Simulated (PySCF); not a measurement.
Ga(F)(SiH3)2 (FGaH6Si2), SMILES [SiH3][Ga]([F])[SiH3]. Atoms are numbered in the order given.

```xyz
10

Ga    -0.1883    -0.1211     0.0210
F     -1.6761    -1.0681     0.1767
Si    -0.5082     1.8743    -1.3032
H      0.7925     2.3579    -1.8622
H     -1.0669     2.9526    -0.4270
H     -1.4619     1.6282    -2.4270
Si     1.6789    -1.1267     1.1782
H      2.6368    -0.0764     1.6453
H      2.4078    -2.0255     0.2274
H      1.2256    -1.9339     2.3508
```

Geometry optimised at PBE0-D3(BJ)/def2-SVP.

Level of theory: B3LYP/def2-TZVP run with PySCF.

ESP charges are fitted to the potential on shells at 1.4 to 2.0 van der Waals radii. Atomic charges (e):

```
atom  meta-Löwdin    IAO  Mulliken  ESP fit  Löwdin
----  -----------  -----  --------  -------  ------
Ga1           [?]   0.63      0.54     0.66    0.10
F2            [?]  -0.54     -0.40    -0.43   -0.14
Si3           [?]   0.25      0.03    -0.06    0.10
H4            [?]  -0.11     -0.04    -0.04   -0.03
H5            [?]  -0.10     -0.04    -0.01   -0.03
H6            [?]  -0.09     -0.03     0.00   -0.03
Si7           [?]   0.25      0.03    -0.06    0.10
H8            [?]  -0.11     -0.04    -0.04   -0.03
H9            [?]  -0.10     -0.04    -0.02   -0.03
H10           [?]  -0.09     -0.03     0.00   -0.03
```

Fill in the missing entries. (An estimate is asked for; the answer gives what the named calculation found.)


- Ga1, meta-Löwdin: 0.53
- F2, meta-Löwdin: -0.51
- Si3, meta-Löwdin: 0.20
- H4, meta-Löwdin: -0.08
- H5, meta-Löwdin: -0.07
- H6, meta-Löwdin: -0.07
- Si7, meta-Löwdin: 0.20
- H8, meta-Löwdin: -0.08
- H9, meta-Löwdin: -0.07
- H10, meta-Löwdin: -0.07
